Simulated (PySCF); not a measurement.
Isomers of C2H10O2Si2.

All values: CAM-B3LYP/def2-SVPD (PySCF) at GFN2-xTB geometries, gas phase, one conformer each. Core orbitals are frozen in the response; Δα² is half the sum of the squared differences of the principal polarisabilities.

(1) Rank by mean static polarisability, lowest first.
A. `[CH3:1][O:2][CH2:3][SiH2:4][SiH2:5][OH:6]` with C1–O2–C3–Si4 180°, O2–C3–Si4–Si5 42°, C3–Si4–Si5–O6 -45°, Si4–Si5–O6–H 28°
B. `[CH3:1][O:2][Si@H:3]([CH3:4])[O:5][SiH3:6]` with C1–O2–Si3–C4 167°, O2–Si3–O5–Si6 65°
C. `[CH3:1][O:2][SiH2:3][SiH2:4][O:5][CH3:6]` with C1–O2–Si3–Si4 -56°, O2–Si3–Si4–O5 -174°, Si3–Si4–O5–C6 -178°
D. `[OH:1][CH2:2][CH2:3][SiH2:4][O:5][SiH3:6]` with H–O1–C2–C3 -175°, O1–C2–C3–Si4 40°, C2–C3–Si4–O5 163°

(2) Rank by HOMO energy, highest first.
A. `[CH3:1][O:2][CH2:3][Si@H:4]([OH:5])[SiH3:6]` with C1–O2–C3–Si4 179°, O2–C3–Si4–O5 53°, C3–Si4–O5–H -34°
B. `[CH3:1][CH2:2][Si@@H:3]([OH:4])[O:5][SiH3:6]` with C1–C2–Si3–O4 64°, C2–Si3–O4–H 162°, C2–Si3–O5–Si6 58°
C. `[CH3:1][CH:2]([O:3][SiH3:4])[O:5][SiH3:6]` with C1–C2–O3–Si4 -62°, C1–C2–O5–Si6 -175°
D. `[CH3:1][O:2][SiH2:3][SiH2:4][O:5][CH3:6]` with C1–O2–Si3–Si4 -56°, O2–Si3–Si4–O5 -174°, Si3–Si4–O5–C6 -178°
E. `[OH:1][CH2:2][CH2:3][SiH2:4][O:5][SiH3:6]` with H–O1–C2–C3 -175°, O1–C2–C3–Si4 40°, C2–C3–Si4–O5 163°
F. `[CH3:1][O:2][Si@H:3]([CH3:4])[O:5][SiH3:6]` with C1–O2–Si3–C4 167°, O2–Si3–O5–Si6 65°

Answers

(1) B (11.93 Å³), D (12.34 Å³), C (12.78 Å³), A (13.19 Å³).

(2) D (-8.95 eV), A (-9.08 eV), E (-9.23 eV), B (-9.35 eV), F (-9.48 eV), C (-9.66 eV).

All values together:

```tsv
SMILES	μ (D)	HOMO (eV)	LUMO (eV)	α (Å³)	Δα (Å³)
OCC[SiH2]O[SiH3]	2.32	-9.23	0.93	12.34	2.91
CO[SiH2]O[SiH2]C	1.58	-9.47	1.12	11.98	1.76
CC[Si@@H](O)O[SiH3]	0.69	-9.35	0.84	11.96	2.44
CC(O[SiH3])O[SiH3]	0.44	-9.66	0.97	12.21	1.86
COC[Si@H](O)[SiH3]	2.49	-9.08	0.76	13.27	2.82
CO[SiH2][SiH2]OC	1.78	-8.95	0.31	12.78	3.10
C[SiH2]O[Si@H](C)O	1.07	-9.57	0.93	11.99	2.25
C[SiH2]OCO[SiH3]	0.44	-9.76	1.04	12.16	1.95
COC[SiH2]O[SiH3]	1.86	-9.15	1.06	12.35	2.04
COC[SiH2][SiH2]O	3.05	-9.21	0.59	13.19	2.92
CO[Si@H](C)O[SiH3]	0.53	-9.48	0.94	11.93	1.49
[SiH3]COCO[SiH3]	1.61	-9.52	0.92	12.93	3.71
```

Conformers: `[OH:1][CH2:2][CH2:3][SiH2:4][O:5][SiH3:6]` with H–O1–C2–C3 -175°, O1–C2–C3–Si4 40°, C2–C3–Si4–O5 163°; `[CH3:1][O:2][SiH2:3][O:4][SiH2:5][CH3:6]` with C1–O2–Si3–O4 179°, O2–Si3–O4–Si5 3°, Si3–O4–Si5–C6 54°; `[CH3:1][CH2:2][Si@@H:3]([OH:4])[O:5][SiH3:6]` with C1–C2–Si3–O4 64°, C2–Si3–O4–H 162°, C2–Si3–O5–Si6 58°; `[CH3:1][CH:2]([O:3][SiH3:4])[O:5][SiH3:6]` with C1–C2–O3–Si4 -62°, C1–C2–O5–Si6 -175°; `[CH3:1][O:2][CH2:3][Si@H:4]([OH:5])[SiH3:6]` with C1–O2–C3–Si4 179°, O2–C3–Si4–O5 53°, C3–Si4–O5–H -34°; `[CH3:1][O:2][SiH2:3][SiH2:4][O:5][CH3:6]` with C1–O2–Si3–Si4 -56°, O2–Si3–Si4–O5 -174°, Si3–Si4–O5–C6 -178°; `[CH3:1][SiH2:2][O:3][Si@H:4]([CH3:5])[OH:6]` with C1–Si2–O3–Si4 168°, Si2–O3–Si4–C5 -14°, O3–Si4–O6–H -42°; `[CH3:1][SiH2:2][O:3][CH2:4][O:5][SiH3:6]` with C1–Si2–O3–C4 62°, Si2–O3–C4–O5 -68°, O3–C4–O5–Si6 -63°; `[CH3:1][O:2][CH2:3][SiH2:4][O:5][SiH3:6]` with C1–O2–C3–Si4 179°, O2–C3–Si4–O5 -58°, C3–Si4–O5–Si6 33°; `[CH3:1][O:2][CH2:3][SiH2:4][SiH2:5][OH:6]` with C1–O2–C3–Si4 180°, O2–C3–Si4–Si5 42°, C3–Si4–Si5–O6 -45°, Si4–Si5–O6–H 28°; `[CH3:1][O:2][Si@H:3]([CH3:4])[O:5][SiH3:6]` with C1–O2–Si3–C4 167°, O2–Si3–O5–Si6 65°; `[SiH3:1][CH2:2][O:3][CH2:4][O:5][SiH3:6]` with Si1–C2–O3–C4 175°, C2–O3–C4–O5 -67°, O3–C4–O5–Si6 178°.

Time and hardware: 12 timed runs behind this (TDDFT CAM-B3LYP/def2-SVPD; inputs of 16 atoms) took 49 to 77 s of wall time each (median 58 s), on one thread of various Arm Neoverse and Intel Xeon processors. The hosts were shared, so the times are rough.
